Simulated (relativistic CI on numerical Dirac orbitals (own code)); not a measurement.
## Slater and spin-orbit integrals, Bk⁵⁷⁺

These numbers are calculated, not measured: Dirac-Coulomb-Breit CI, separate exchange-only KLI orbitals for each configuration, a model potential for QED, unscaled Slater integrals (own radial code, finite nucleus).

Slater integrals F^k, G^k are unscaled and averaged over j, outside the closed core [Ar] 3d10; ζ comes from projecting the Hamiltonian with its Breit term on Σ l·s of the shell.

- 4s2 4p6 4d4: F^2(4d,4d) = 348280, F^4(4d,4d) = 237340, ζ(4d) = 247260 cm⁻¹; <r>(4d) = 0.2855, <r^2>(4d) = 0.09338 (bohr units).
- 4s2 4p6 4d3 4f: F^2(4d,4d) = 348100, F^4(4d,4d) = 237220, ζ(4d) = 247020, F^2(4d,4f) = 352690, F^4(4d,4f) = 228300, G^1(4d,4f) = 338610, G^3(4d,4f) = 240430, G^5(4d,4f) = 178810, ζ(4f) = 52909 cm⁻¹; <r>(4d) = 0.2857, <r^2>(4d) = 0.0935, <r>(4f) = 0.2612, <r^2>(4f) = 0.07692 (bohr units).
- 4s2 4p5 4d5: ζ(4p) = 2.103e+06, F^2(4d,4d) = 348230, F^4(4d,4d) = 237300, F^2(4p,4d) = 347420, G^1(4p,4d) = 426330, G^3(4p,4d) = 273620, ζ(4d) = 246650 cm⁻¹; <r>(4p) = 0.2852, <r^2>(4p) = 0.09252, <r>(4d) = 0.2855, <r^2>(4d) = 0.09341 (bohr units).

Problem. Give the Racah parameters of the d shell in 4s2 4p6 4d4.

Solution. B = F²/49 − 5F⁴/441 = 4417 cm⁻¹ and C = 35F⁴/441 = 18837 cm⁻¹.

Averages of the first 10 configurations, taken without configuration mixing, which lowers the lowest level and can move excited configurations by several eV; other configurations of the list can lie among them:

```json
{"Configuration": "4s2 4p6 4d4", "Parity": "even", "States": "210", "Average energy above the lowest level (eV)": "188.4"}
{"Configuration": "4s2 4p6 4d3 4f", "Parity": "odd", "States": "1680", "Average energy above the lowest level (eV)": "534.1"}
{"Configuration": "4s2 4p5 4d5", "Parity": "odd", "States": "1512", "Average energy above the lowest level (eV)": "629.3"}
{"Configuration": "4s 4p6 4d5", "Parity": "even", "States": "504", "Average energy above the lowest level (eV)": "1076.3"}
{"Configuration": "4s 4p6 4d4 4f", "Parity": "odd", "States": "5880", "Average energy above the lowest level (eV)": "1418.8"}
{"Configuration": "4s2 4p6 4d3 5s", "Parity": "even", "States": "240", "Average energy above the lowest level (eV)": "1220.1"}
{"Configuration": "4s2 4p6 4d3 5d", "Parity": "even", "States": "1200", "Average energy above the lowest level (eV)": "1620.6"}
{"Configuration": "4s2 4p6 4d3 5g", "Parity": "even", "States": "2160", "Average energy above the lowest level (eV)": "1888.9"}
{"Configuration": "4p6 4d6", "Parity": "even", "States": "210", "Average energy above the lowest level (eV)": "1971.0"}
{"Configuration": "4p5 4d7", "Parity": "odd", "States": "720", "Average energy above the lowest level (eV)": "2407.5"}
```

The calculation behind this took 1.6 s of wall time on one thread of Arm Neoverse V1. The host was shared with other jobs, which can slow a run.
